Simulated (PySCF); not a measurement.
These compounds are isomers of formula C7H4F2.

A. `Fc1cc(F)c2c(c1)C2`
B. 1,1-difluoro-cyclopropabenzene (SMILES FC1(F)c2ccccc21)
C. SMILES C(#C)/C=C(\F)C#CCF

Spectrum 1. ¹H NMR (300 MHz, computed): δ 7.14 (m, 1H), 6.76 (m, 1H), 3.64 (s, 2H). ¹³C{¹H} NMR (computed): δ 175.1 (C), 160.6 (C), 141.0 (C), 110.9 (CH), 106.8 (C), 105.9 (CH), 26.8 (CH2).

Spectrum 2. ¹H NMR (300 MHz, computed): δ 5.58 (m, 2H), 5.49 (m, 1H), 3.40 (d, 1H). ¹³C{¹H} NMR (computed): δ 161.6 (C), 104.6 (CH), 102.0 (CH), 100.6 (C), 90.3 (C), 79.5 (C), 73.7 (CH2).

Spectrum 3. ¹H NMR (300 MHz, computed): δ 7.92 (m, 2H), 7.92 (m, 2H). ¹³C{¹H} NMR (computed): δ 139.5 (CH), 138.7 (C), 121.6 (CH), 109.2 (C).

Computational details: coordinates at the GFN2-xTB level, σ from GIAO-PBE0/pcSseg-1, in PySCF (a single conformation, equivalent nuclei averaged, no relativistic terms, gas phase).

Scale: ¹H, ¹³C vs TMS (reference shieldings calculated alike). Splittings of carbon signals by F and P are missing where no couplings were computed. Where no couplings were computed, multiplicities follow the n + 1 count of equivalent neighbours, and m marks all less simple cases (inequivalent or close neighbours, rings, F or P nearby). Shifts are as computed. Against solution values, carbons near 30 ppm lie about +3 ppm off and those near 130 ppm about +5 ppm. Of 1211 compounds with measured shifts, 218 miss one by over three times the rms of a fit or turn the order of signals round; such compounds aren't used in these exercises.

Which spectrum belongs to which compound?

Results:

1–A, 2–C, 3–B.

- Spectrum 1 (A): 7 ¹³C signals; δC 175.1 is an aromatic carbon bearing fluorine; δC 160.6 is an aromatic carbon bearing fluorine.
- Spectrum 2 (C): 7 ¹³C signals; δC 161.6 is a fully substituted alkene carbon; δC 104.6 is an alkene CH.
- Spectrum 3 (B): 4 ¹³C signals; δC 139.5 is an aromatic CH; δC 109.2 is a three-membered-ring carbon.

Time and hardware: 3 timed runs behind this (PBE0/pcSseg-1 NMR shielding; inputs of 13 atoms) took 22 to 35 s of wall time each, on one thread of Intel Xeon Platinum 8488C (where recorded). Some hosts were shared, so the times are rough.
